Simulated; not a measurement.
Gas-phase reaction R1 → P1 + P2, each structure at its B3LYP-D3(BJ)/def2-SVP stationary point, reached from a drawn start (curvature not checked).
R1, Cl3Fe (SMILES [Cl][Fe]([Cl])[Cl]) (charge 0, multiplicity 6, Z-matrix in Å and degrees):
```
Fe
Cl 1 2.1506
Cl 1 2.1506 2 120.00
Cl 1 2.1506 2 119.99 3 -179.73
```
P1, Cl2Fe (SMILES [Cl][Fe][Cl]) (charge 0, multiplicity 5, Z-matrix in Å and degrees):
```
Fe
Cl 1 2.1517
Cl 1 2.1517 2 179.99
```
P2: Cl atom, charge 0, multiplicity 2.

| level | reaction energy (kcal/mol) | cost |
|---|---|---|
| HF/def2-TZVPP | 28.93 | - |
| HF/def2-QZVPP | 30.64 | - |
| SVWN5/def2-TZVPP | 83.96 | ×0.7 |
| PBE/def2-TZVPP | 67.04 | ×1 |
| BLYP/def2-TZVPP | 60.79 | ×1 |
| B3LYP/def2-TZVPP | 51.12 | ×2 |
| PBE0/def2-TZVPP | 53.02 | ×1 |
| wB97X-V/def2-TZVPP | 48.44 | ×4 |
| wB97M-V/def2-TZVPP | 48.91 | ×8 |
| MP2/def2-QZVPP | 45.94 | ×1 |
| SCS-MP2/def2-TZVPP | 35.38 | - |
| SCS-MP2/def2-QZVPP | 37.94 | - |
| CCSD(T)/def2-SVP | 46.76 | ×0.4 |
| CCSD(T)/def2-TZVPP | 50.90 | ×7 |

P less R. No zero-point or thermal terms; open shells are unrestricted; no spin–orbit coupling. The spin states of the d-block species are the ones drawn and need not be the lowest.

Correlated levels freeze the cores.

The values were computed with Gaussian orbitals. All values are computed, each at the level named.

Costs are rough ratios of core time to PBE/def2-TZVPP (about 2.1 min over the structures, on one shared machine); a dash marks a level with no comparable run of its own.
